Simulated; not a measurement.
Reactions of H₈O₂Si₃ (`O[SiH2][SiH](O)[SiH3]`).

Program: an electronic-structure code. Geometries: PBE0-D4/def2-TZVP. ΔE: electronic, gas phase. CBS: MP2 limit from def2 TZ/QZ plus the TZ coupled-cluster correction, frozen cores. This one scheme is used for every species. DFT in def2-TZVPP. def2 core potentials past Kr. For Ge, In outer-core shells are correlated without core-valence functions, which leaves a few kJ/mol of doubt a bond. Scalar relativity is left out up to krypton. Each species was taken in one conformer, which may not be the lowest.

```csv
reaction,PBE-D4 (kcal/mol),CCSD/CBS(def2) (kcal/mol),PBE0-D4 (kcal/mol),CCSD(T)/CBS(def2) (kcal/mol)
`O[SiH2][SiH](O)[SiH3]` + `CS[SiH](Cl)Cl` → `O[SiH2]S[SiH](Cl)Cl` + `C[SiH](O)[SiH3]`,-30.5,-34.0,-32.0,-34.0
`O[SiH2][SiH](O)[SiH3]` + `CO[CH2][AlH][CH3]` → `C[SiH](O)[SiH2]O` + `CO[CH2][AlH][SiH3]`,-2.7,-2.7,-3.0,-2.7
`O[SiH2][SiH](O)[SiH3]` + `[NH2][GeH2][OH]` → `O[SiH2][NH][GeH2][OH]` + `O[SiH2][SiH3]`,-17.8,-23.1,-19.4,-22.9
`O[SiH2][SiH](O)[SiH3]` + `N[SiH](F)Cl` → `O[SiH]([SiH3])Cl` + `N[SiH](F)[SiH2]O`,1.1,1.6,1.7,1.7
`O[SiH2][SiH](O)[SiH3]` + `C=C(F)BCl` → `C=C(F)B[SiH3]` + `O[SiH2][SiH](O)Cl`,2.5,-0.5,1.8,0.0
`O[SiH2][SiH](O)[SiH3]` + CH₃SH → `CS[SiH2]O` + `O[SiH2][SiH3]`,-15.9,-18.4,-16.6,-18.4
`O[SiH2][SiH](O)[SiH3]` + `C[CH2][InH][OH]` → `[OH][InH][CH2][SiH3]` + `C[SiH](O)[SiH2]O`,-13.6,-17.5,-14.9,-17.5
`O[SiH2][SiH](O)[SiH3]` + `O[CH2][GeH3]` → `OC[SiH](O)[SiH3]` + `O[SiH2][GeH3]`,-7.5,-7.3,-7.4,-7.3
`O[SiH2][SiH](O)[SiH3]` + `F[Si]1(Cl)[CH2][AlH]1` → `F[Si]1([SiH3])[CH2][AlH]1` + `O[SiH2][SiH](O)Cl`,-2.3,-2.3,-2.4,-2.4
`O[SiH2][SiH](O)[SiH3]` + `NC=O` → `O[SiH2][SiH3]` + `O=CN[SiH2]O`,-14.0,-20.4,-15.7,-20.1
```

Largest T1 diagnostic: 0.016, for `NC=O`.

Wall-clock times of runs on species here (6 to 14 atoms): PBE-D4/def2-TZVPP single point (27 runs), 0.35 to 10 s each on 2 to 4 threads, plus one NVIDIA H100 GPU for 2 of the runs; PBE0-D4/def2-TZVP vibrational analysis (18 runs), 7 s to 8.4 min each on 2 to 4 threads. They ran on various AMD EPYC, Arm Neoverse and Intel Xeon processors (where recorded). Some hosts and some GPUs were shared, and the program was a development build.
